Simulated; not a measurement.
Results of a calculation; reference values are marked as such.
All-electron atom: the niobium ion Nb+ in [Kr] 4d3.5 5s0.5 (fractional occupations, a model configuration). Level of theory: scalar-relativistic Kohn-Sham, PBE, spin-polarised, spherical densities, finite nucleus; open shells are filled with parallel spins first (spin-orbit coupling, left out, can overturn this in heavy ions); Fermi nuclear charge, rms radius 4.324 fm (a radial shooting solver on a logarithmic mesh with Libxc functionals).

Radial electron density D(r) = 4 pi r^2 rho(r):

| r (bohr) | D(r) (e/bohr) | spin D(r) |
|---|---|---|
| 0.003425 | 6.552 | 0.000296 |
| 0.003988 | 8.362 | 0.000375 |
| 0.004605 | 10.46 | 0.000467 |
| 0.005361 | 13.14 | 0.000580 |
| 0.006192 | 16.16 | 0.000705 |
| 0.007208 | 19.87 | 0.000852 |
| 0.008324 | 23.87 | 0.000999 |
| 0.009691 | 28.54 | 0.00115 |
| 0.01119 | 33.24 | 0.00128 |
| 0.01303 | 38.27 | 0.00137 |
| 0.01505 | 42.81 | 0.00137 |
| 0.01752 | 46.95 | 0.00124 |
| 0.02023 | 49.87 | 0.000947 |
| 0.02355 | 51.53 | 0.000395 |
| 0.0272 | 51.56 | -0.000382 |
| 0.03141 | 50.18 | -0.00139 |
| 0.03657 | 47.70 | -0.00260 |
| 0.04223 | 45.23 | -0.00363 |
| 0.04916 | 43.67 | -0.00408 |
| 0.05678 | 44.21 | -0.00313 |
| 0.0661 | 47.46 | 0.000605 |
| 0.07634 | 52.65 | 0.00839 |
| 0.08887 | 58.74 | 0.0234 |
| 0.1026 | 62.86 | 0.0466 |
| 0.1195 | 63.24 | 0.0834 |
| 0.138 | 59.06 | 0.132 |
| 0.1606 | 51.25 | 0.196 |
| 0.1855 | 43.71 | 0.265 |
| 0.216 | 39.26 | 0.334 |
| 0.2494 | 39.92 | 0.378 |
| 0.2904 | 44.15 | 0.381 |
| 0.3354 | 47.62 | 0.326 |
| 0.3904 | 46.65 | 0.214 |
| 0.4509 | 40.17 | 0.0882 |
| 0.5249 | 29.68 | -0.00239 |
| 0.6062 | 20.03 | 0.0171 |
| 0.7001 | 13.53 | 0.185 |
| 0.815 | 10.70 | 0.532 |
| 0.9412 | 10.38 | 0.974 |
| 1.096 | 10.35 | 1.45 |
| 1.265 | 9.388 | 1.80 |
| 1.473 | 7.393 | 1.96 |
| 1.701 | 5.241 | 1.91 |
| 1.981 | 3.340 | 1.69 |
| 2.287 | 2.097 | 1.39 |
| 2.663 | 1.274 | 1.04 |
| 3.075 | 0.7870 | 0.719 |
| 3.58 | 0.4497 | 0.436 |
| 4.135 | 0.2410 | 0.239 |
| 4.814 | 0.1084 | 0.108 |
| 5.559 | 0.04291 | 0.0429 |
| 6.472 | 0.01282 | 0.0128 |
| 7.474 | 0.003134 | 0.00313 |
| 8.701 | 0.0005133 | 0.000513 |

D(r) has 4 maxima, at r = 0.0253, 0.112, 0.355, 1.02 bohr, and minima at 0.0512, 0.227, 0.904 bohr, inside which lie 2.04, 11.06, 29.42 electrons.

Run time: the run behind this took 0.25 s on one thread (processor not recorded).
